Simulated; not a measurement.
Results of a calculation; reference values are marked as such.
Effect of the nuclear size on the radon ion Rn2+, [Hg] 6p4. Code: a radial shooting solver on a logarithmic mesh with Libxc functionals. Model: Dirac Kohn-Sham, PBE, spin-unpolarised, spherical densities, finite nucleus; open shells fill j = l - 1/2 first; Fermi nuclear charge, rms radius 5.6915 fm. The rms radius is varied about that value; shifts are against it.

rms radius (fm) = 4.6158: total energy shift (eV) -70.3; density at nucleus (e/bohr^3) 4.161e+06; 1s1/2 shift (meV) -27700; 2s1/2 shift (meV) -4380; 5p1/2 shift (meV) 0.147; 6s1/2 shift (meV) -9.27; 6p1/2 shift (meV) 0.586; 6p3/2 shift (meV) 1.14; 7s1/2 (empty) shift (meV) -1.75
rms radius (fm) = 5.1508: total energy shift (eV) -36.3; density at nucleus (e/bohr^3) 3.946e+06; 1s1/2 shift (meV) -14300; 2s1/2 shift (meV) -2260; 5p1/2 shift (meV) 0.073; 6s1/2 shift (meV) -4.78; 6p1/2 shift (meV) 0.302; 6p3/2 shift (meV) 0.587; 7s1/2 (empty) shift (meV) -0.901
rms radius (fm) = 5.6915: total energy shift (eV) 0; density at nucleus (e/bohr^3) 3.76e+06; 1s1/2 shift (meV) 0.000; 2s1/2 shift (meV) 0.000; 5p1/2 shift (meV) 0.000; 6s1/2 shift (meV) 0.000; 6p1/2 shift (meV) 0.000; 6p3/2 shift (meV) 0.000; 7s1/2 (empty) shift (meV) 0.000
rms radius (fm) = 6.107: total energy shift (eV) 29.2; density at nucleus (e/bohr^3) 3.634e+06; 1s1/2 shift (meV) 11500; 2s1/2 shift (meV) 1820; 5p1/2 shift (meV) -0.053; 6s1/2 shift (meV) 3.84; 6p1/2 shift (meV) -0.242; 6p3/2 shift (meV) -0.471; 7s1/2 (empty) shift (meV) 0.723
rms radius (fm) = 6.8753: total energy shift (eV) 85.8; density at nucleus (e/bohr^3) 3.43e+06; 1s1/2 shift (meV) 33800; 2s1/2 shift (meV) 5350; 5p1/2 shift (meV) -0.145; 6s1/2 shift (meV) 11.3; 6p1/2 shift (meV) -0.710; 6p3/2 shift (meV) -1.39; 7s1/2 (empty) shift (meV) 2.13

Slopes of the eigenvalues against <r^2> in GHz/fm^2, as finite differences over the two radii next to the reference (eigenvalue slopes, not the field-shift constants of lines): 1s1/2 579000, 2s1/2 91700, 5p1/2 -2.83, 6s1/2 194, 6p1/2 -12.2, 6p3/2 -23.8, 7s1/2 (empty) 36.5.

Run times: 5 timed runs behind this took 0.24 to 0.25 s of wall time each (median 0.25 s), on one thread (processor not recorded).
